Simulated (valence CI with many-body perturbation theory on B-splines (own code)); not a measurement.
## E1 line list for Og¹⁰⁴⁺

Method: valence CI with perturbative core correlation (CI+MBPT): four valence electrons over a frozen Dirac-Fock core [Ne], radial functions for each j: 11 s, 11 p, 9 d, 7 f, 5 g, 2 h, 1 i, with the one-electron correlation potential Σ1, the two-electron term Σ2, the three-electron term Σ3, Breit, model QED; selected CI, second order for the rest (own B-spline code, finite nucleus).

The last digits are not significant, and no measured levels were compared; by estimate large intervals hold to a few tenths of a per cent, small ones and those within an open d or f shell to about a per cent. The start configuration was taken from a lighter ion of the sequence.

Lines 1 to 50 of 246 in falling wavelength, among levels below 80406 × 10³ cm⁻¹, chosen from the strongest by gf and those to the six lowest levels. Wavelengths and rates use the calculated energies. Electric multipoles are in the length gauge, E1 and E2 with the static RPA response of the core. Weak lines are less certain than strong ones. Lines between different terms over intervals too small for the method are left out, as are lines whose strength nearly cancels. The highest levels of a list are the least certain.

Levels are named by their leading jj configuration (3d3/2^4 stands for four electrons in 3d with j = 3/2), which in mixed levels can hold well under half, so a name can repeat and another be missing. Letters in brackets count levels of one name in rising energy.

```
λ vac (Å)                           Upper                           Lower   A (s⁻¹)  S (a.u.) with core polarisation  S without
    47.04      (3s 3p1/2 3p3/2 3d3/2) J=4          (3s^2 3p3/2 3d3/2) J=3  1.96e+10                         9.05e-03   9.15e-03
    41.26      (3s 3p1/2 3p3/2 3d5/2) J=5          (3s^2 3p3/2 3d5/2) J=4  3.74e+10                         1.43e-02   1.44e-02
    40.51          (3s 3p1/2 3p3/2^2) J=3              (3s^2 3p3/2^2) J=2  3.40e+10                         7.82e-03   7.91e-03
    39.59  (3s 3p1/2 3p3/2 3d5/2) J=4 [c]          (3s^2 3p3/2 3d5/2) J=3  2.62e+10                         7.21e-03   7.29e-03
    39.43  (3s 3p1/2 3p3/2 3d5/2) J=3 [b]          (3s^2 3p3/2 3d5/2) J=2  3.95e+10                         8.36e-03   8.45e-03
    39.39          (3s 3p1/2^2 3p3/2) J=2          (3s^2 3p1/2 3p3/2) J=2  2.95e+10                         4.44e-03   4.50e-03
    38.69       (3p1/2^2 3p3/2 3d5/2) J=4  (3s 3p1/2 3p3/2 3d5/2) J=3 [c]  2.86e+10                         7.36e-03   7.45e-03
    38.57  (3s 3p1/2 3p3/2 3d3/2) J=3 [c]          (3s^2 3p3/2 3d3/2) J=3  4.21e+10                         8.35e-03   8.45e-03
    38.42          (3s 3p1/2^2 3d5/2) J=3          (3s^2 3p1/2 3d5/2) J=3  3.66e+10                         7.16e-03   7.25e-03
    37.89          (3s 3p1/2^2 3p3/2) J=2          (3s^2 3p1/2 3p3/2) J=1  3.81e+10                         5.11e-03   5.18e-03
    37.75          (3s 3p1/2^2 3d5/2) J=3          (3s^2 3p1/2 3d5/2) J=2  5.49e+10                         1.02e-02   1.03e-02
    37.67       (3p1/2^2 3p3/2 3d3/2) J=3  (3s 3p1/2 3p3/2 3d3/2) J=3 [c]  3.50e+10                         6.47e-03   6.55e-03
    36.63          (3s 3p1/2^2 3d3/2) J=1          (3s^2 3p1/2 3d3/2) J=2  7.59e+10                         5.52e-03   5.59e-03
    35.98  (3s 3p1/2 3p3/2 3d5/2) J=3 [d]          (3s^2 3p3/2 3d5/2) J=3  4.65e+10                         7.48e-03   7.57e-03
    35.51      (3s 3p1/2 3p3/2^2) J=2 [b]              (3s^2 3p3/2^2) J=2  5.92e+10                         6.54e-03   6.62e-03
    35.17          (3s 3p1/2^2 3d5/2) J=2          (3s^2 3p1/2 3d5/2) J=3  8.60e+10                         9.23e-03   9.33e-03
    35.13           (3p1/2^2 3d3/2^2) J=2          (3s 3p1/2 3d3/2^2) J=3  5.09e+10                         5.45e-03   5.52e-03
    35.05          (3s 3p1/2^2 3d3/2) J=2          (3s^2 3p1/2 3d3/2) J=2  6.32e+10                         6.72e-03   6.79e-03
    34.63          (3s 3p1/2^2 3p3/2) J=1          (3s^2 3p1/2 3p3/2) J=2  9.17e+10                         5.64e-03   5.70e-03
    34.11  (3s 3p1/2 3p3/2 3d5/2) J=3 [c]          (3s^2 3p3/2 3d5/2) J=4  6.60e+10                         9.06e-03   9.16e-03
    33.96  (3s 3p1/2 3p3/2 3d5/2) J=4 [c]          (3s^2 3p3/2 3d5/2) J=4  3.65e+10                         6.36e-03   6.42e-03
    33.96          (3s 3p1/2^2 3d3/2) J=1          (3s 3p1/2^2 3p3/2) J=1  3.71e+10                         2.15e-03   2.17e-03
    33.46          (3s 3p1/2^2 3p3/2) J=1          (3s^2 3p1/2 3p3/2) J=1  3.56e+10                         1.97e-03   1.99e-03
    33.05  (3s 3p1/2 3p3/2 3d3/2) J=2 [d]          (3s^2 3p3/2 3d3/2) J=3  6.30e+10                         5.61e-03   5.68e-03
    32.66      (3s 3p1/2 3d3/2^2) J=2 [a]  (3s 3p1/2 3p3/2 3d3/2) J=3 [a]  6.70e+10                         5.75e-03   5.82e-03
    32.59          (3s 3p1/2^2 3d3/2) J=2          (3s 3p1/2^2 3p3/2) J=1  2.12e+10                         1.81e-03   1.83e-03
    32.38           (3p1/2^2 3d3/2^2) J=2      (3s 3p1/2 3d3/2^2) J=2 [b]  9.25e+10                         7.75e-03   7.83e-03
    32.34       (3p1/2^2 3p3/2 3d5/2) J=4      (3s 3p1/2 3p3/2 3d5/2) J=5  1.08e+11                         1.63e-02   1.65e-02
    32.23          (3s^2 3p1/2 3d3/2) J=2          (3s^2 3p1/2 3p3/2) J=2  3.04e+10                         2.51e-03   2.54e-03
    32.13           (3p1/2^2 3p3/2^2) J=2          (3s 3p1/2 3p3/2^2) J=3  1.55e+11                         1.27e-02   1.28e-02
    32.04       (3p1/2^2 3p3/2 3d3/2) J=3      (3s 3p1/2 3p3/2 3d3/2) J=4  1.50e+11                         1.70e-02   1.72e-02
    31.99           (3p1/2^2 3d3/2^2) J=2       (3p1/2^2 3p3/2 3d3/2) J=3  1.13e+11                         9.09e-03   9.19e-03
    31.21          (3s^2 3p1/2 3d3/2) J=2          (3s^2 3p1/2 3p3/2) J=1  5.27e+08                         3.96e-05   3.97e-05
    31.00       (3p1/2^2 3p3/2 3d3/2) J=1           (3p1/2^2 3p3/2^2) J=2  1.60e+11                         7.07e-03   7.14e-03
    30.35          (3s 3p1/2^2 3d3/2) J=1          (3s 3p1/2^2 3p3/2) J=2  1.46e+10                         6.04e-04   6.10e-04
    29.38       (3p1/2^2 3p3/2 3d5/2) J=4  (3s 3p1/2 3p3/2 3d5/2) J=4 [a]  6.45e+10                         7.27e-03   7.35e-03
    29.26          (3s 3p1/2^2 3d3/2) J=2          (3s 3p1/2^2 3p3/2) J=2  2.67e+10                         1.65e-03   1.66e-03
    25.71          (3s^2 3p1/2 3d3/2) J=1          (3s^2 3p1/2 3p3/2) J=2  1.18e+10                         2.97e-04   3.02e-04
    25.06          (3s^2 3p1/2 3d3/2) J=1          (3s^2 3p1/2 3p3/2) J=1  9.38e+09                         2.18e-04   2.20e-04
    12.52          (3s 3p1/2^2 3d5/2) J=2          (3s^2 3p1/2 3d3/2) J=1  5.02e+11                         2.43e-03   2.45e-03
    12.08       (3p1/2^2 3p3/2 3d5/2) J=4  (3s 3p1/2 3p3/2 3d3/2) J=3 [b]  2.42e+11                         1.89e-03   1.91e-03
    11.72          (3s 3p1/2^2 3d5/2) J=3          (3s^2 3p1/2 3d3/2) J=2  4.00e+10                         2.23e-04   2.24e-04
    11.40          (3s 3p1/2^2 3d5/2) J=2          (3s^2 3p1/2 3d3/2) J=2  1.75e+09                         6.39e-06   6.41e-06
    11.38  (3s 3p1/2 3p3/2 3d5/2) J=2 [b]      (3s 3p1/2 3p3/2^2) J=2 [b]  1.57e+12                         5.70e-03   5.75e-03
    11.27       (3p1/2^2 3p3/2 3d5/2) J=4  (3s 3p1/2 3p3/2 3d3/2) J=3 [a]  3.86e+11                         2.45e-03   2.47e-03
    11.26  (3s 3p1/2 3p3/2 3d5/2) J=3 [c]      (3s 3p1/2 3p3/2^2) J=2 [b]  5.59e+11                         2.76e-03   2.78e-03
    11.21  (3s 3p1/2 3p3/2 3d5/2) J=1 [c]      (3s 3p1/2 3p3/2^2) J=1 [b]  1.37e+12                         2.85e-03   2.87e-03
    11.20          (3s^2 3p3/2 3d5/2) J=2              (3s^2 3p3/2^2) J=2  3.22e+12                         1.12e-02   1.13e-02
    11.20      (3s 3p1/2 3d3/2 3d5/2) J=3  (3s 3p1/2 3p3/2 3d3/2) J=3 [a]  7.46e+11                         3.62e-03   3.65e-03
    11.20  (3s 3p1/2 3p3/2 3d5/2) J=1 [a]          (3s 3p1/2 3p3/2^2) J=0  1.54e+12                         3.21e-03   3.23e-03
```

Time and hardware: the run behind this took 3.8 min of wall time on one thread of Arm Neoverse V2. The host was shared, so the time is rough.
